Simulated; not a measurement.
Reactions of ClH$_{4}$NOSi, SMILES `N[SiH](O)Cl`.

Calculated with an electronic-structure code (gas phase, PBE0-D4/def2-TZVP geometries, no zero-point term in ΔE). CCSD(T)/CBS adds triple-zeta CCSD(T) − MP2 to the extrapolated MP2 energy (def2 sets, frozen cores). This one scheme is used for every species, atoms too. Functionals use def2-TZVPP. B3LYP here is the variant with VWN-RPA as its local correlation; programs differ in this. Open shells (•) are unrestricted, without spin–orbit coupling. Spin–orbit coupling would lower the free atoms: a little for Cl, O, Si. Each species was taken in one conformer, which may not be the lowest.

| reaction | HF/CBS(def2) (kJ/mol) | ωB97M-V (kJ/mol) | B3LYP-D4 (kJ/mol) | PBE0-D4 (kJ/mol) |
| --- | --- | --- | --- | --- |
| `N[SiH](O)Cl` + `N[SiH2]N` → `N[SiH2]N[SiH](N)Cl` + H₂O | 46 | 28 | 25 | 23 |
| `N[SiH](O)Cl` + `C=C` → `C=C[SiH](O)Cl` + NH₃ | 74 | 63 | 61 | 58 |
| `N[SiH](O)Cl` + `O[Si](O)(F)F` → `O[SiH](Cl)O[Si](O)(F)F` + NH₃ | -70 | -64 | -70 | -62 |
| `N[SiH](O)Cl` → Cl• + `N[SiH]O`• | 390 | 513 | 482 | 493 |
| `N[SiH](O)Cl` → H• + `N[Si](O)Cl`• | 336 | 419 | 404 | 393 |
| `N[SiH](O)Cl` + `CCl` → `N[SiH](O)CCl` + HCl | 129 | 111 | 111 | 111 |
| `N[SiH](O)Cl` → HCl + `N[Si]O` | 252 | 240 | 237 | 252 |
| `N[SiH](O)Cl` → NH₃ + `O[Si]Cl` | 211 | 195 | 192 | 206 |
| `N[SiH](O)Cl` + `O[SiH](O)O` → `O[SiH](O)O[SiH](O)Cl` + NH₃ | -70 | -64 | -70 | -63 |
| `N[SiH](O)Cl` → Cl• + 4 H• + N• + O• + Si• | 2015 | 2871 | 2842 | 2826 |

Q: Give the CCSD(T)/CBS values in the same order. (An estimate is asked.)

A: Computed: 25, 61, -66, 508, 419, 110, 248, 205, -66, 2868 kJ/mol.

Largest T1 diagnostic: 0.014, for `N[SiH]O`•.

Wall times of runs on species here (2 to 14 atoms): PBE0-D4/def2-TZVPP single point (18 runs), 0.2 to 11 s each on 2 to 4 threads, plus one NVIDIA H100 GPU for 2 of the runs; PBE0-D4/def2-TZVP vibrational analysis (15 runs), 0.8 s to 2.2 min each on 2 to 4 threads, plus one NVIDIA H100 GPU for one of the runs. They ran on various AMD EPYC and Arm Neoverse processors (where recorded). Some hosts and some GPUs were shared, and the program was a development build.
